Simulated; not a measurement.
The same group exchange along the group O, S, Se.

Isolated molecules relaxed with PBE0-D4/def2-TZVP; ΔE leaves out vibrations. CCSD(T)/CBS is the MP2 limit (def2-TZVPP, def2-QZVPP) plus CCSD(T) − MP2 in def2-TZVPP, frozen cores. This one scheme is used for every species. DFT in def2-TZVPP. For Ge, Se outer-core shells are correlated without core-valence functions, which leaves a few kJ/mol of doubt a bond. Scalar relativity is left out up to krypton. Each species was taken in one conformer, which may not be the lowest.

```tsv
reaction	ωB97M-V (eV)	LDA (SPW92) (eV)	ωB97X-V (eV)	PBE0-D4 (eV)	CCSD(T)/CBS(def2) (eV)
`O[CH2][Zn][F]` + `[CH2]1[SiH2][GeH2]1` → `[F][Zn][GeH]1[CH2][SiH2]1` + CH₃OH	-1.09	-0.96	-1.07	-1.13	-1.17
`[F][Zn][CH2]S` + `[CH2]1[SiH2][GeH2]1` → `[F][Zn][GeH]1[CH2][SiH2]1` + CH₃SH	-0.94	-0.87	-0.91	-0.98	-0.97
`[F][Zn][CH2][SeH]` + `[CH2]1[SiH2][GeH2]1` → `[F][Zn][GeH]1[CH2][SiH2]1` + `C[SeH]`	-0.89	-0.85	-0.86	-0.94	-0.91
```

Largest T1 diagnostic: 0.016, for `O[CH2][Zn][F]`.

Wall-clock times of runs on species here: PBE0-D4/def2-TZVP vibrational analysis (8 runs), 7.5 s to 2.5 min each. They ran on 2 to 4 threads of various AMD EPYC, Arm Neoverse and Intel Xeon processors (where recorded), plus one NVIDIA H100 GPU for one of the runs. Some shared hosts and GPUs; development build.
